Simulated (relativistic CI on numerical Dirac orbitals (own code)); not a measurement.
# Energy levels of Es I

Method of calculation: Dirac-Coulomb-Breit CI, orbitals from a KLI potential per configuration, model QED, valence Slater integrals scaled by 0.85, P86 correlation estimate, and configurations built on the next ion tied to the tabulated ionisation energy (semi-empirical) (own radial code, finite nucleus).

CI space (outside the closed core [Rn]): 5f11 7s2, 5f11 7s 7p, 5f10 7s2 6d, 5f11 7s 8s, 5f11 7s 7d, 5f11 7s 8p, 5f11 7s 8d, 5f11 7s 9s, 5f11 7s 7f, 5f11 7s 8f, 5f11 7p2, 5f11 6d2, 5f11 7s 6d, 5f12 7s, 5f12 7p, 5f11 7s 6f, 5f13, 5f11 8s2, 5f12 8s. Levels of other configurations are missing.

The lowest level is 5f11 7s2 4I°_15/2, with 86 % of that term; Hund's rules for 5f11 7s2 give 4I° with J = 15/2, in agreement.

```tsv
No.	Configuration	Term	J	E (cm⁻¹)	%	Next component (%)	jj configuration (%)
1	5f11 7s2	4I°	15/2	0.0	86	9 2K°	5f7/2^5 (84)
2	5f11 7s2	2G°	9/2	8488.0	39	35 4F°	5f7/2^5 (92)
3	5f11 7s2	2H°	11/2	10011.2	51	23 4I°	5f7/2^5 (73)
4	5f11 7s2	4I°	13/2	10836.1	93	3 5f11 7p2 4I°	5f5/2^5 5f7/2^6 (91)
5	5f10 7s2 6d‡	6H	15/2	12061.6	45	23 4I	5f7/2^4 6d3/2 (76)
6	5f10 7s2 6d‡	6I	17/2	12491.7	55	21 4K	5f7/2^4 6d3/2 (62)
7	5f10 7s2 6d‡	6G	13/2	12881.5	52	21 4H	5f7/2^4 6d3/2 (81)
8	5f11 7s2	2P°	3/2	13269.7	33	27 2D°	5f7/2^5 (89)
9	5f10 7s2 6d‡	6K	19/2	13769.0	49	26 4L	5f7/2^4 6d3/2 (59)
10	5f10 7s2 6d‡	6L	21/2	15520.0	75	22 4M	5f7/2^4 6d5/2 (82)
11	5f10 7s2 6d‡	4L	19/2	16089.6	50	25 6K	5f7/2^4 6d5/2 (58)
12	5f10 7s2 6d‡	4K	17/2	16423.0	48	19 6I	5f7/2^4 6d5/2 (61)
13	5f11 7s 7p	6H	15/2	17218.6	55	16 4I	5f7/2^5 7s 7p1/2 (84)
14	5f11 7s2	4I°	9/2	17702.6	35	30 4F°	5f5/2^5 5f7/2^6 (86)
15	5f10 7s2 6d‡	4H	13/2	17905.8	28	19 6G	5f7/2^4 6d5/2 (65)
16	5f10 7s2 6d‡	4I	15/2	18202.7	26	25 6H	5f7/2^4 6d5/2 (54)
17	5f11 7s 7p	6I	17/2	18734.4	40	29 4K	5f7/2^5 7s 7p1/2 (68)
18	5f10 7s2 6d‡	6G	11/2	19123.0	27	27 4G	5f7/2^4 6d5/2 (67)
19	5f11 7s 7p	2K	15/2	19314.3	27	23 4K	5f7/2^5 7s 7p1/2 (55)
20	5f11 7s 7p	4H	13/2	19520.0	29	20 4I	5f7/2^5 7s 7p1/2 (62)
21	5f11 7s2	4I°	11/2	19704.7	46	44 4G°	5f5/2^5 5f7/2^6 (53)
22	5f11 7s2	4F°	5/2	19741.8	43	43 2D°	5f7/2^5 (58)
23	5f11 7s2	4F°	7/2	20727.6	79	13 2G°	5f5/2^5 5f7/2^6 (84)
24	5f11 7s 7p	6K	19/2	21619.7	90	9 4L	5f7/2^5 7s 7p3/2 (86)
25	5f11 7s2	4S°	3/2	22151.2	43	29 4F°	5f5/2^5 5f7/2^6 (90)
26	5f11 7s 7p	6I	17/2	22248.6	48	38 4K	5f7/2^5 7s 7p3/2 (86)
27	5f11 7s 6d	6G°	13/2	22701.5	74	13 6H°	5f7/2^5 7s 6d3/2 (79)
28	5f11 7s 7p	4I	15/2	22730.1	44	18 6I	5f7/2^5 7s 7p3/2 (85)
29	5f11 7s 7p	2I	13/2	23039.4	32	23 4H	5f7/2^5 7s 7p3/2 (80)
30	5f10 7s2 6d‡	4G	9/2	23053.2	22	21 4F	5f7/2^4 6d3/2 (77)
31	5f11 7s 7p	2H	11/2	23096.2	39	30 4H	5f7/2^5 7s 7p3/2 (76)
32	5f10 7s2 6d‡	4D	7/2	23135.9	26	21 6P	5f7/2^4 6d3/2 (82)
33	5f11 7s 6d	6H°	15/2	23322.3	77	12 6I°	5f7/2^5 7s 6d3/2 (62)
34	5f10 7s2 6d‡	4G	11/2	23397.7	22	15 4H	5f7/2^4 6d3/2 (51)
35	5f10 7s2 6d‡	6I	13/2	23664.3	39	25 4H	5f5/2^5 5f7/2^5 6d3/2 (65)
36	5f11 7s 6d	6L°	21/2	23685.5	90	9 4M°	5f7/2^5 7s 6d5/2 (87)
37	5f11 7s2	2K°	15/2	23979.5	73	12 2L°	5f5/2^5 5f7/2^6 (76)
38	5f11 7s2	2G°	7/2	23993.6	33	32 4G°	5f7/2^5 (55)
39	5f10 7s2 6d‡	6K	15/2	24080.7	34	27 4I	5f5/2^5 5f7/2^5 6d3/2 (66)
40	5f11 7s 6d	6K°	19/2	24097.6	50	26 6L°	5f7/2^5 7s 6d3/2 (50)
41	5f11 7s 6d	6I°	17/2	24445.5	66	19 6K°	5f7/2^5 7s 6d3/2 (54)
42	5f10 7s2 6d‡	4H	13/2	24587.3	28	20 2I	5f7/2^4 6d3/2 (70)
43	5f11 7s 6d	4G°	11/2	24664.0	40	28 6G°	5f7/2^5 7s 6d3/2 (62)
44	5f11 7s 6d	4L°	19/2	24686.2	45	36 6K°	5f7/2^5 7s 6d5/2 (79)
45	5f10 7s2 6d‡	6L	17/2	24694.0	34	20 4K	5f5/2^5 5f7/2^5 6d3/2 (74)
46	5f10 7s2 6d‡	2H	11/2	24715.5	19	15 6I	5f7/2^4 6d3/2 (40)
47	5f11 7s2	4G°	9/2	25046.6	54	19 4F°	5f5/2^5 5f7/2^6 (82)
48	5f11 7s 6d	4L°	17/2	25088.1	29	25 2L°	5f7/2^5 7s 6d3/2 (68)
49	5f11 7s 6d	4H°	13/2	25301.1	40	20 6H°	5f7/2^5 7s 6d3/2 (56)
50	5f10 7s2 6d‡	4G	11/2	25586.2	32	15 4H	5f5/2^5 5f7/2^5 6d3/2 (36)
51	5f10 7s2 6d‡	4P	1/2	25599.7	44	18 6D	5f7/2^4 6d3/2 (89)
52	5f11 7s 6d	4K°	17/2	25670.8	39	22 2L°	5f7/2^5 7s 6d5/2 (70)
53	5f11 7s 6d	4I°	15/2	25863.6	31	20 4K°	5f7/2^5 7s 6d3/2 (59)
54	5f10 7s2 6d‡	2F	5/2	25945.9	21	17 4F	5f7/2^4 6d3/2 (84)
55	5f11 7s 7p	4F	9/2	26013.4	21	19 4G	5f7/2^5 7s 7p1/2 (94)
56	5f10 7s2 6d‡	6I	15/2	26029.1	29	22 4I	5f5/2^5 5f7/2^5 6d5/2 (45)
57	5f10 7s2 6d‡	4D	7/2	26337.8	18	15 4G	5f7/2^4 6d3/2 (47)
58	5f10 7s2 6d‡	4H	13/2	26367.1	25	23 6K	5f7/2^4 6d5/2 (35)
59	5f10 7s2 6d‡	6K	17/2	26504.8	41	32 4L	5f5/2^5 5f7/2^5 6d5/2 (74)
60	5f11 7s 6d	2K°	15/2	26609.7	38	19 4K°	5f7/2^5 7s 6d5/2 (68)
61	5f10 7s2 6d‡	6L	19/2	26641.2	66	18 4L	5f5/2^5 5f7/2^5 6d5/2 (88)
62	5f10 7s2 6d‡	6H	13/2	26660.8	28	21 5f11 7s 7p 4H	5f5/2^5 5f7/2^5 6d5/2 (29)
63	5f10 7s2 6d‡	4K	15/2	26740.8	23	22 6H	5f7/2^4 6d5/2 (43)
64	5f10 7s2 6d‡	6G	9/2	26846.8	32	21 6H	5f7/2^4 6d3/2 (33)
65	5f10 7s2 6d‡	4D	3/2	27130.7	22	17 4P	5f7/2^4 6d3/2 (85)
66	5f11 7s 7p	4G	11/2	27154.8	17	12 4H	5f7/2^5 7s 7p1/2 (42)
67	5f11 7s 6d	2G°	9/2	27186.4	33	31 4G°	5f7/2^5 7s 6d5/2 (82)
68	5f11 7s 6d	4G°	11/2	27294.6	28	25 5f11 7s2 2H°	5f5/2^4 5f7/2^7 (34)
69	5f11 7s 6d	4L°	19/2	27315.0	76	8 5f11 7p2 4L°	5f7/2^5 7s 6d5/2 (52)
70	5f11 7s 6d	2I°	13/2	27465.3	38	21 4I°	5f7/2^5 7s 6d5/2 (61)
```

Energies count from the lowest computed level; ° marks odd parity. Filled j subshells are mostly left out of the jj labels. ‡ marks configurations that were not tied to measured data.

The mean weight of the leading LS term, summed over parents, in these 70 levels is 43 %, and that of the leading jj configuration (from the same eigenvectors) 68 %, so jj coupling describes them better and the LS labels are nominal.

Configurations that consist of the next ion and one excited electron were tied to the tabulated ionisation energy; Rydberg ones are usually within 1,000 to 3,000 cm⁻¹ and the lowest ones within about 6,000 (9,000 in d shells), while levels on excited terms of the next ion carry the error of that term, and the other configurations can be misplaced by 10,000 cm⁻¹ or more. Rates follow the energies as ν³ (E1, M1) or ν⁵ (E2), so rates, branching and lifetimes can be off by large factors. The fine structure of a lone outer electron comes out too small, for d and f at times inverted, and misplaced configurations move strength between like terms. 2 of the 22 excited levels that our extract of the measured tables holds in this range could be paired (the sources list more); they are missed by 1036 cm⁻¹ on average and 1172 at most, and levels without a partner can miss by more. Some levels of the ground configuration have no partner and can miss by 10 % or more.

LS names give the leading component of a level, which can be under half, so a name can repeat, a term be missing and a line seem to break the LS rules.

Time and hardware: the calculation behind this took 19 s of wall time on one thread (processor not recorded).
